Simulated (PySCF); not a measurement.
PySCF input file for CuCl2, SMILES [Cu-]([Cl])[Cl], charge -1, multiplicity 1, CAM-B3LYP/def2-TZVPD. Geometry optimised at ωB97X-D3(BJ)/def2-SVPD. The spin state was assumed, not searched.

```python
import numpy as np
from pyscf import gto, scf, dft, lo
from pyscf.data import radii
from pyscf.prop.polarizability import rks as pol

mol = gto.M(
    atom='''
    Cu    0.00000000    0.00000000    0.00000000
    Cl    0.00000000    0.00000000   -2.17068608
    Cl    0.00000000    0.00000000    2.17068608
    ''',
    basis='def2-TZVPD',
    charge=-1,
    spin=0,
    symmetry=True,
    symmetry_subgroup='D2h',
    max_memory=1600,
    verbose=4,
)
mf = dft.RKS(mol, xc='cam-b3lyp').density_fit(auxbasis='def2-universal-jkfit')
mf.grids.level = 3
mf.conv_tol = 1e-10
mf.max_cycle = 100
mf.kernel()
mf.analyze()

dm = mf.make_rdm1()
dma, dmb = (dm[0], dm[1]) if dm.ndim == 3 else (dm / 2, dm / 2)
S, Zs, sl = mol.intor('int1e_ovlp'), mol.atom_charges(), mol.aoslice_by_atom()[:, 2:]
def atom_sum(d, blocks=sl):
    return np.array([d[p0:p1].sum() for p0, p1 in blocks])
pop = {'Mulliken': (atom_sum(np.diag(dma @ S)), atom_sum(np.diag(dmb @ S)))}
for name, c in (('lowdin', lo.orth_ao(mol, 'lowdin', pre_orth_ao=None)), ('meta_lowdin', lo.orth_ao(mol, 'meta_lowdin'))):
    c = S @ c
    pop[name] = (atom_sum(np.diag(c.T @ dma @ c)), atom_sum(np.diag(c.T @ dmb @ c)))
orbo = mf.mo_coeff[:, mf.mo_occ > 0]
c = S @ lo.vec_lowdin(lo.iao.iao(mol, orbo), S)
ref = lo.iao.reference_mol(mol).aoslice_by_atom()[:, 2:]
pop['IAO'] = (atom_sum(np.diag(c.T @ dma @ c), ref), atom_sum(np.diag(c.T @ dmb @ c), ref))
for name, (a, b) in pop.items():
    print(name, 'charges', (Zs - a - b).round(4), 'spin', (a - b).round(4))
PS, RS = (dma + dmb) @ S, (dma - dmb) @ S
mayer = np.array([[(PS[a:b, c:d] * PS[c:d, a:b].T + RS[a:b, c:d] * RS[c:d, a:b].T).sum() for c, d in sl] for a, b in sl])
c = S @ lo.orth_ao(mol, 'lowdin', pre_orth_ao=None)
wa, wb = c.T @ dma @ c, c.T @ dmb @ c
wiberg = np.array([[2 * (wa[a:b, e:f]**2 + wb[a:b, e:f]**2).sum() for e, f in sl] for a, b in sl])
for i in range(mol.natm):
    for j in range(i):
        if max(mayer[i, j], wiberg[i, j]) > 0.1:
            print(f'bond order {mol.atom_symbol(j)}{j + 1}-{mol.atom_symbol(i)}{i + 1}: Mayer {mayer[i, j]:.3f}, Wiberg (Lowdin) {wiberg[i, j]:.3f}')
# multipoles about the centre of nuclear charge
Zn = np.array([gto.charge(mol.atom_pure_symbol(i)) for i in range(mol.natm)])
O = Zn @ mol.atom_coords() / Zn.sum()
R = mol.atom_coords() - O
with mol.with_common_orig(O):
    r, rr = mol.intor('int1e_r'), mol.intor('int1e_rr').reshape(3, 3, mol.nao, mol.nao)
dip = (Zs @ R - np.einsum('xij,ij->x', r, dma + dmb)) * 2.541746473
q2 = np.einsum('a,ax,ay->xy', Zs, R, R) - np.einsum('xyij,ij->xy', rr, dma + dmb)
quad = (1.5 * q2 - 0.5 * np.trace(q2) * np.eye(3)) * 1.3450342
print('dipole / D', dip.round(4), 'traceless quadrupole (Buckingham) / D A', quad.round(4))
# charges fitted to the electrostatic potential on shells of 1.4 to 2.0 van der Waals radii
rv = radii.VDW[Zn]
leb = dft.LebedevGrid.MakeAngularGrid(50)[:, :3]
pts = np.vstack([p for s in (1.4, 1.6, 1.8, 2.0) for i in range(mol.natm) for p in [mol.atom_coord(i) + s * rv[i] * leb]
                 for p in [p[(np.linalg.norm(p[:, None] - mol.atom_coords(), axis=2) >= s * rv - 1e-6).all(1)]]])
A = 1 / np.linalg.norm(pts[:, None] - mol.atom_coords(), axis=2)
V = A @ Zs - np.hstack([np.einsum('gij,ij->g', mol.intor('int1e_grids', grids=p), dma + dmb) for p in np.array_split(pts, 40)])
n = mol.natm
esp = np.linalg.solve(np.block([[A.T @ A, np.ones((n, 1))], [np.ones((1, n)), np.zeros((1, 1))]]), np.r_[A.T @ V, mol.charge])[:n]
print('ESP charges', esp.round(4))
p = pol.Polarizability(mf)
p.max_cycle_cphf = 60
try:
    alpha = p.polarizability()
except RuntimeError as err:
    print('polarisability failed:', err)
```

Output:

```
PySCF version 2.14.0

[INPUT] verbose = 4
[INPUT] num. atoms = 3
[INPUT] num. electrons = 64
[INPUT] charge = -1
[INPUT] spin (= nelec alpha-beta = 2S) = 0
[INPUT] symmetry True subgroup D2h
[INPUT] Mole.unit = angstrom
[INPUT] Symbol           X                Y                Z      unit          X                Y                Z       unit  Magmom
[INPUT]  1 Cu     0.000000000000   0.000000000000   0.000000000000 AA    0.000000000000   0.000000000000   0.000000000000 Bohr   0.0
[INPUT]  2 Cl     0.000000000000   0.000000000000  -2.170686080000 AA    0.000000000000   0.000000000000  -4.102002193606 Bohr   0.0
[INPUT]  3 Cl     0.000000000000   0.000000000000   2.170686080000 AA    0.000000000000   0.000000000000   4.102002193606 Bohr   0.0

nuclear repulsion = 275.597122244899
point group symmetry = Dooh, use subgroup D2h
symmetry origin: [0. 0. 0.]
symmetry axis x: [1. 0. 0.]
symmetry axis y: [0. 1. 0.]
symmetry axis z: [0. 0. 1.]
num. orbitals of irrep Ag = 34
num. orbitals of irrep B1g = 8
num. orbitals of irrep B2g = 15
num. orbitals of irrep B3g = 15
num. orbitals of irrep Au = 5
num. orbitals of irrep B1u = 27
num. orbitals of irrep B2u = 18
num. orbitals of irrep B3u = 18
number of shells = 48
number of NR pGTOs = 239
number of NR cGTOs = 140
basis = def2-TZVPD
ecp = {}


[settings echo left out]
init E= -2560.68534284355
HOMO (B3g) = -0.156587586607833  LUMO (Ag) = -0.0154704166954076  gap/eV = 3.83999
cycle= 1 E= -2560.65021953744  delta_E= 0.0351  |g|= 2.78  |ddm|= 1.67
HOMO (B3g) = -0.122800418252968  LUMO (Ag) = 0.0966370060583195  gap/eV = 5.97120
cycle= 2 E= -2559.11491647599  delta_E= 1.54  |g|= 5.22  |ddm|= 3.78
HOMO (B2g) = -0.147150189807141  LUMO (Ag) = 0.139902981089861  gap/eV = 7.81111
cycle= 3 E= -2561.29073542668  delta_E= -2.18  |g|= 0.367  |ddm|= 2.68
HOMO (Ag) = -0.133188428522974  LUMO (Ag) = 0.142154136544018  gap/eV = 7.49245
cycle= 4 E= -2561.30564734253  delta_E= -0.0149  |g|= 0.0683  |ddm|= 0.401
[...]
MO #38 (B3g #4), energy= 0.205846724257368 occ= 0
MO #39 (Ag #12), energy= 0.206932954983888 occ= 0
MO #40 (B2u #6), energy= 0.220177337077056 occ= 0
MO #41 (B3u #6), energy= 0.220177337077057 occ= 0
MO #42 (B1u #9), energy= 0.248606482677463 occ= 0
MO #43 (Ag #13), energy= 0.266268664768322 occ= 0
MO #44 (B1g #2), energy= 0.341883182244951 occ= 0
MO #45 (Ag #14), energy= 0.341883237419072 occ= 0
MO #46 (B2u #7), energy= 0.359724000436641 occ= 0
MO #47 (B3u #7), energy= 0.359724000436648 occ= 0
MO #48 (Ag #15), energy= 0.374133793338533 occ= 0
MO #49 (B1u #10), energy= 0.381597746554807 occ= 0
MO #50 (B1u #11), energy= 0.389296839934783 occ= 0
MO #51 (Au #1), energy= 0.389296890303253 occ= 0
MO #52 (B2g #5), energy= 0.429913515836539 occ= 0
MO #53 (B3g #5), energy= 0.429913515836535 occ= 0
MO #54 (B1u #12), energy= 0.470991549556757 occ= 0
MO #55 (Ag #16), energy= 0.479529343529427 occ= 0
MO #56 (Ag #17), energy= 0.479786589966846 occ= 0
MO #57 (B1g #3), energy= 0.479786652760157 occ= 0
MO #58 (B2g #6), energy= 0.502812470291317 occ= 0
MO #59 (B3g #6), energy= 0.5028124702913 occ= 0
MO #60 (B2u #8), energy= 0.561784184465159 occ= 0
MO #61 (B3u #8), energy= 0.561784184465168 occ= 0
MO #62 (Ag #18), energy= 0.57055810476529 occ= 0
MO #63 (B1u #13), energy= 0.66042878756506 occ= 0
MO #64 (B2u #9), energy= 0.738326271684304 occ= 0
MO #65 (B3u #9), energy= 0.738326271684315 occ= 0
MO #66 (B1u #14), energy= 0.753176325128223 occ= 0
MO #67 (B2g #7), energy= 0.82730003970377 occ= 0
MO #68 (B3g #7), energy= 0.82730003970377 occ= 0
MO #69 (Ag #19), energy= 0.847574459386105 occ= 0
MO #70 (B1u #15), energy= 0.849821589892962 occ= 0
MO #71 (Au #2), energy= 0.849821636328726 occ= 0
MO #72 (Ag #20), energy= 0.85162686170868 occ= 0
MO #73 (B1g #4), energy= 0.851626907002729 occ= 0
MO #74 (B2u #10), energy= 0.869232768566649 occ= 0
MO #75 (B3u #10), energy= 0.869232768566652 occ= 0
MO #76 (B2g #8), energy= 0.95135511785079 occ= 0
MO #77 (B3g #8), energy= 0.951355117850779 occ= 0
MO #78 (Ag #21), energy= 0.981754199172777 occ= 0
MO #79 (B1u #16), energy= 1.05033534177383 occ= 0
MO #80 (B1g #5), energy= 1.1329464136697 occ= 0
MO #81 (Ag #22), energy= 1.13294652869518 occ= 0
MO #82 (B2g #9), energy= 1.23955389922327 occ= 0
MO #83 (B3g #9), energy= 1.23955389922328 occ= 0
MO #84 (Ag #23), energy= 1.28012811277426 occ= 0
MO #85 (B1u #17), energy= 1.41367510692932 occ= 0
MO #86 (Ag #24), energy= 1.6150703713254 occ= 0
MO #87 (B1u #18), energy= 2.1678927147348 occ= 0
MO #88 (Au #3), energy= 2.167899266906 occ= 0
MO #89 (B2u #11), energy= 2.1706336579339 occ= 0
MO #90 (B3u #11), energy= 2.17063365793391 occ= 0
MO #91 (Ag #25), energy= 2.17998352242337 occ= 0
MO #92 (B1g #6), energy= 2.1799900920822 occ= 0
MO #93 (B2g #10), energy= 2.23161889239463 occ= 0
MO #94 (B3g #10), energy= 2.23161889239462 occ= 0
MO #95 (Ag #26), energy= 2.24378266985009 occ= 0
MO #96 (B1u #19), energy= 2.29153621399198 occ= 0
MO #97 (B1u #20), energy= 2.31831894905123 occ= 0
MO #98 (Au #4), energy= 2.35848363659398 occ= 0
MO #99 (B1u #21), energy= 2.35848433573864 occ= 0
MO #100 (B2u #12), energy= 2.36921137431208 occ= 0
MO #101 (B3u #12), energy= 2.36921137431207 occ= 0
MO #102 (B2g #11), energy= 2.36921269865724 occ= 0
MO #103 (B3g #11), energy= 2.36921269865724 occ= 0
MO #104 (B1g #7), energy= 2.37674956090628 occ= 0
MO #105 (Ag #27), energy= 2.37675025684895 occ= 0
MO #106 (B2u #13), energy= 2.37818877627151 occ= 0
MO #107 (B3u #13), energy= 2.3781887762715 occ= 0
MO #108 (B2u #14), energy= 2.47374621099798 occ= 0
MO #109 (B3u #14), energy= 2.47374621099796 occ= 0
MO #110 (B2g #12), energy= 2.5626240487658 occ= 0
MO #111 (B3g #12), energy= 2.5626240487658 occ= 0
MO #112 (B2u #15), energy= 2.57867448150856 occ= 0
MO #113 (B3u #15), energy= 2.57867448150854 occ= 0
MO #114 (B1u #22), energy= 2.5923527518587 occ= 0
MO #115 (Ag #28), energy= 2.68161908274929 occ= 0
MO #116 (B2g #13), energy= 2.7346561961249 occ= 0
MO #117 (B3g #13), energy= 2.73465619612494 occ= 0
MO #118 (B1u #23), energy= 3.00952217126345 occ= 0
MO #119 (Ag #29), energy= 3.07591094251663 occ= 0
MO #120 (Ag #30), energy= 3.87885587325792 occ= 0
MO #121 (Ag #31), energy= 3.91599664135724 occ= 0
MO #122 (B1g #8), energy= 3.91599718772643 occ= 0
MO #123 (B2g #14), energy= 4.02919574063963 occ= 0
MO #124 (B3g #14), energy= 4.02919574063964 occ= 0
MO #125 (Ag #32), energy= 4.66316831563184 occ= 0
MO #126 (B1u #24), energy= 6.03075388988438 occ= 0
MO #127 (Au #5), energy= 6.03075607999957 occ= 0
MO #128 (B2u #16), energy= 6.0336084373115 occ= 0
MO #129 (B3u #16), energy= 6.0336084373115 occ= 0
MO #130 (B2u #17), energy= 6.03996768267848 occ= 0
MO #131 (B3u #17), energy= 6.03996768267851 occ= 0
MO #132 (B1u #25), energy= 6.12098697147788 occ= 0
MO #133 (B2u #18), energy= 11.0113525581568 occ= 0
MO #134 (B3u #18), energy= 11.0113525581568 occ= 0
MO #135 (B1u #26), energy= 11.0616973678149 occ= 0
MO #136 (B2g #15), energy= 11.1511672533737 occ= 0
MO #137 (B3g #15), energy= 11.1511672533738 occ= 0
MO #138 (Ag #33), energy= 11.3559503518254 occ= 0
MO #139 (B1u #27), energy= 25.3692794207001 occ= 0
MO #140 (Ag #34), energy= 25.4483155488803 occ= 0
 ** Mulliken pop on meta-lowdin orthogonal AOs  **
 ** Mulliken pop  **
pop of  0 Cu 1s           1.99999
pop of  0 Cu 2s           1.99976
pop of  0 Cu 3s           1.99923
pop of  0 Cu 4s           0.62220
pop of  0 Cu 5s           0.00600
pop of  0 Cu 6s           0.00084
pop of  0 Cu 2px          1.99997
pop of  0 Cu 2py          1.99997
pop of  0 Cu 2pz          1.99997
pop of  0 Cu 3px          1.99983
pop of  0 Cu 3py          1.99983
pop of  0 Cu 3pz          1.99986
pop of  0 Cu 4px          0.00983
pop of  0 Cu 4py          0.00983
pop of  0 Cu 4pz          0.01058
pop of  0 Cu 5px          0.00019
pop of  0 Cu 5py          0.00019
pop of  0 Cu 5pz          0.00175
pop of  0 Cu 6px          0.00001
pop of  0 Cu 6py          0.00001
pop of  0 Cu 6pz          0.00110
pop of  0 Cu 3dxy         1.99683
pop of  0 Cu 3dyz         1.99282
pop of  0 Cu 3dz^2        1.83640
pop of  0 Cu 3dxz         1.99282
pop of  0 Cu 3dx2-y2      1.99683
pop of  0 Cu 4dxy         0.00121
pop of  0 Cu 4dyz         0.00199
pop of  0 Cu 4dz^2        0.00144
pop of  0 Cu 4dxz         0.00199
pop of  0 Cu 4dx2-y2      0.00121
pop of  0 Cu 5dxy         0.00134
pop of  0 Cu 5dyz         0.00116
pop of  0 Cu 5dz^2        0.00032
pop of  0 Cu 5dxz         0.00116
pop of  0 Cu 5dx2-y2      0.00134
pop of  0 Cu 6dxy         0.00002
pop of  0 Cu 6dyz         0.00162
pop of  0 Cu 6dz^2        0.00071
pop of  0 Cu 6dxz         0.00162
pop of  0 Cu 6dx2-y2      0.00002
pop of  0 Cu 4f-3         0.00000
pop of  0 Cu 4f-2         0.00000
pop of  0 Cu 4f-1         0.00001
pop of  0 Cu 4f+0         0.00001
pop of  0 Cu 4f+1         0.00001
pop of  0 Cu 4f+2         0.00000
pop of  0 Cu 4f+3         0.00000
pop of  1 Cl 1s           1.99999
pop of  1 Cl 2s           1.99969
pop of  1 Cl 3s           1.93343
pop of  1 Cl 4s           0.00281
pop of  1 Cl 5s           0.00084
pop of  1 Cl 6s           0.00040
pop of  1 Cl 2px          1.99992
pop of  1 Cl 2py          1.99992
pop of  1 Cl 2pz          1.99990
pop of  1 Cl 3px          1.98512
pop of  1 Cl 3py          1.98512
pop of  1 Cl 3pz          1.81176
pop of  1 Cl 4px          0.00687
pop of  1 Cl 4py          0.00687
pop of  1 Cl 4pz          0.00246
pop of  1 Cl 5px          0.00072
pop of  1 Cl 5py          0.00072
pop of  1 Cl 5pz          0.00042
pop of  1 Cl 6px          0.00004
pop of  1 Cl 6py          0.00004
pop of  1 Cl 6pz          0.00066
pop of  1 Cl 7px          0.00003
pop of  1 Cl 7py          0.00003
pop of  1 Cl 7pz          0.00012
pop of  1 Cl 3dxy         0.00018
pop of  1 Cl 3dyz         0.00257
pop of  1 Cl 3dz^2        0.00610
pop of  1 Cl 3dxz         0.00257
pop of  1 Cl 3dx2-y2      0.00018
pop of  1 Cl 4dxy         0.00006
pop of  1 Cl 4dyz         0.00051
pop of  1 Cl 4dz^2        0.00032
pop of  1 Cl 4dxz         0.00051
pop of  1 Cl 4dx2-y2      0.00006
pop of  1 Cl 5dxy         0.00005
pop of  1 Cl 5dyz         0.00037
pop of  1 Cl 5dz^2        0.00055
pop of  1 Cl 5dxz         0.00037
pop of  1 Cl 5dx2-y2      0.00005
pop of  1 Cl 4f-3         0.00000
pop of  1 Cl 4f-2         0.00001
pop of  1 Cl 4f-1         0.00014
pop of  1 Cl 4f+0         0.00048
pop of  1 Cl 4f+1         0.00014
pop of  1 Cl 4f+2         0.00001
pop of  1 Cl 4f+3         0.00000
pop of  2 Cl 1s           1.99999
pop of  2 Cl 2s           1.99969
pop of  2 Cl 3s           1.93343
pop of  2 Cl 4s           0.00281
pop of  2 Cl 5s           0.00084
pop of  2 Cl 6s           0.00040
pop of  2 Cl 2px          1.99992
pop of  2 Cl 2py          1.99992
pop of  2 Cl 2pz          1.99990
pop of  2 Cl 3px          1.98512
pop of  2 Cl 3py          1.98512
pop of  2 Cl 3pz          1.81176
pop of  2 Cl 4px          0.00687
pop of  2 Cl 4py          0.00687
pop of  2 Cl 4pz          0.00246
pop of  2 Cl 5px          0.00072
pop of  2 Cl 5py          0.00072
pop of  2 Cl 5pz          0.00042
pop of  2 Cl 6px          0.00004
pop of  2 Cl 6py          0.00004
pop of  2 Cl 6pz          0.00066
pop of  2 Cl 7px          0.00003
pop of  2 Cl 7py          0.00003
pop of  2 Cl 7pz          0.00012
pop of  2 Cl 3dxy         0.00018
pop of  2 Cl 3dyz         0.00257
pop of  2 Cl 3dz^2        0.00610
pop of  2 Cl 3dxz         0.00257
pop of  2 Cl 3dx2-y2      0.00018
pop of  2 Cl 4dxy         0.00006
pop of  2 Cl 4dyz         0.00051
pop of  2 Cl 4dz^2        0.00032
pop of  2 Cl 4dxz         0.00051
pop of  2 Cl 4dx2-y2      0.00006
pop of  2 Cl 5dxy         0.00005
pop of  2 Cl 5dyz         0.00037
pop of  2 Cl 5dz^2        0.00055
pop of  2 Cl 5dxz         0.00037
pop of  2 Cl 5dx2-y2      0.00005
pop of  2 Cl 4f-3         0.00000
pop of  2 Cl 4f-2         0.00001
pop of  2 Cl 4f-1         0.00014
pop of  2 Cl 4f+0         0.00048
pop of  2 Cl 4f+1         0.00014
pop of  2 Cl 4f+2         0.00001
pop of  2 Cl 4f+3         0.00000
 [note: PySCF takes these on meta-Lowdin orbitals]
 ** Mulliken atomic charges  **
charge of    0Cu =      0.50621
charge of    1Cl =     -0.75311
charge of    2Cl =     -0.75311

WARN: System has nonzero charge -1; the dipole moment is origin-dependent.
Location of origin: [0. 0. 0.]

Dipole moment(X, Y, Z, Debye):  0.00000,  0.00000, -0.00000
Mulliken charges [-0.1374 -0.4313 -0.4313] spin [0. 0. 0.]
lowdin charges [-0.3964 -0.3018 -0.3018] spin [0. 0. 0.]
meta_lowdin charges [ 0.5062 -0.7531 -0.7531] spin [0. 0. 0.]
IAO charges [ 0.5173 -0.7587 -0.7587] spin [0. 0. 0.]
bond order Cu1-Cl2: Mayer 0.831, Wiberg (Lowdin) 1.591
bond order Cu1-Cl3: Mayer 0.831, Wiberg (Lowdin) 1.591
bond order Cl2-Cl3: Mayer -0.016, Wiberg (Lowdin) 0.172
dipole / D [0. 0. 0.] traceless quadrupole (Buckingham) / D A [[ 13.4751   0.       0.    ]
 [  0.      13.4751   0.    ]
 [  0.       0.     -26.9502]]
ESP charges [ 0.3107 -0.6553 -0.6553]
Isotropic polarizability 63.9626451264
Polarizability anisotropy 26.220388793
```

The run converged.
